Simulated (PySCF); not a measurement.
NICS in isomers of C6H5FOS.

NICS is the negative of the GIAO shielding at a point without a nucleus: at the ring centre (0) and 1 Å above and below it (1); zz is the component along the ring normal. Level: GIAO PBE0/pcSseg-1 (PySCF, non-relativistic, gas phase) on the GFN2-xTB geometries, one conformer each. Atom numbers follow the mapped SMILES.

Problem. Order these rings by mean NICS(1)zz, lowest (most negative) first (ppm).
A. ring C2–C3–C4–C5–S9 in `[CH3:1][c:2]1[cH:3][cH:4][c:5]([C:6](=[O:7])[F:8])[s:9]1`
B. ring C3–C4–S5–C6–C8 in `[CH:1]#[C:2][C@@H:3]1[CH2:4][S:5][C@H:6]([F:7])[C:8]1=[O:9]`
C. ring C2–C3–S4–C5–C9 in `[CH3:1][c:2]1[cH:3][s:4][c:5]([C:6](=[O:7])[F:8])[cH:9]1`

Solution. C (-24.5), A (-22.6), B (-3.2).

```json
{"SMILES": "Cc1csc(C(=O)F)c1", "ring": "5-membered ring with S; formal bonds all aromatic", "NICS(0)": "-11.9", "NICS(1)": "-11.1", "NICS(1)zz": "-24.5", "HOMA": "0.88", "rms pucker (Å)": "0.00", "ring atoms with four or more neighbours": "0"}
{"SMILES": "Cc1ccc(C(=O)F)s1", "ring": "5-membered ring with S; formal bonds all aromatic", "NICS(0)": "-11.2", "NICS(1)": "-10.4", "NICS(1)zz": "-22.6", "HOMA": "0.86", "rms pucker (Å)": "0.00", "ring atoms with four or more neighbours": "0"}
{"SMILES": "C#C[C@@H]1CS[C@H](F)C1=O", "ring": "5-membered ring with S; formal bonds all single", "NICS(0)": "-3.1", "NICS(1)": "-3.5", "NICS(1)zz": "-3.2", "HOMA": "–", "rms pucker (Å)": "0.23", "ring atoms with four or more neighbours": "3"}
```

NICS(0) gives the same order. The isotropic NICS(1) gives the same order. HOMA uses Krygowski's 1993 parameters; it is left out where a ring has a four-coordinate atom, a triple bond, no multiple bond or a kind of bond without parameters. NICS(1) and NICS(1)zz are means over the two faces.

Run times: 3 timed runs behind this (PBE0/pcSseg-1 NMR shielding; inputs of 14 atoms) took 26 to 33 s of wall time each, on one thread of Arm Neoverse V1 (where recorded). Some hosts were shared with other jobs, which can slow a run.
